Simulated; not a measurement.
Hf2+, 70 electrons, occupied as [Xe] 4f14 5d1.5 6p0.5 (fractional occupations, a model configuration). All-electron calculation, scalar-relativistic Kohn-Sham, LDA (Slater exchange, Perdew-Wang correlation), spin-polarised, spherical densities, finite nucleus; open shells are filled with parallel spins first (spin-orbit coupling, left out, can overturn this in heavy ions); Fermi nuclear charge, rms radius 5.347 fm. Program: a radial shooting solver on a logarithmic mesh with Libxc functionals.

X-ray form factor f0, the Fourier transform of the density (f0(0) = 70):

sin(theta)/lambda (1/angstrom)  f0 (electrons)
0.05                                    69.210
0.1                                     67.106
0.15                                    64.208
0.2                                     60.917
0.25                                    57.471
0.3                                     54.034
0.4                                     47.614
0.5                                     42.087
0.6                                     37.412
0.8                                     29.977
1                                       24.486
1.25                                    19.844
1.5                                     16.958
2                                       13.414

The run behind this took 0.31 s of wall time on one thread (processor not recorded).
